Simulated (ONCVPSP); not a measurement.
u(r) = r·R(r): atom against pseudo-atom (Ra (Z = 88))

Columns: radius, all-electron u(r) and pseudo u(r) of the 6p shell (level -16.60 eV) of radium in the configuration [Xe] 4f14 5d10 6s2 6p6 7s2; PBEsol, scalar-relativistic, ONCV scheme, ONCVPSP 4.0.1.

```csv
r (bohr),all-electron,pseudo
0.175,-0.0221,0.0192
0.350,0.1946,0.0744
0.525,-0.2833,0.1596
0.700,-0.4099,0.2655
0.875,-0.1914,0.3807
1.050,0.1352,0.4938
1.225,0.4270,0.5943
1.400,0.6345,0.6742
1.575,0.7562,0.7282
1.750,0.8073,0.7545
1.925,0.8069,0.7541
2.100,0.7722,0.7304
2.275,0.7168,0.6885
2.450,0.6507,0.6340
2.625,0.5809,0.5724
2.800,0.5120,0.5084
2.975,0.4469,0.4457
3.150,0.3872,0.3869
3.325,0.3334,0.3334
3.500,0.2857,0.2857
3.675,0.2440,0.2440
3.850,0.2077,0.2077
4.025,0.1764,0.1764
4.200,0.1494,0.1494
4.375,0.1264,0.1263
4.550,0.1067,0.1067
```

**Question.** How many radial nodes do the two functions have?

**Answer.** The all-electron 6p function has n − l − 1 = 4 (the table is too coarse to show those close to the nucleus); the pseudo-wave has 0, since the states of the same l below it are removed with the core.

**Question.** At about which radius was the pseudo-wave matched?

**Answer.** 3.50 bohr. The columns agree to 0.0005 from 3.15 bohr on; several derivatives are matched, so the curves merge somewhat inside the radius.

**Question.** Is the pseudo-wave norm-conserving?

**Answer.** Yes: the ONCV scheme keeps the norm inside the radius equal to the all-electron one, which fixes the energy derivative of the logarithmic derivative at the level.

The ONCVPSP run behind this needed 4.3 s (wall time) on one thread (processor not recorded).
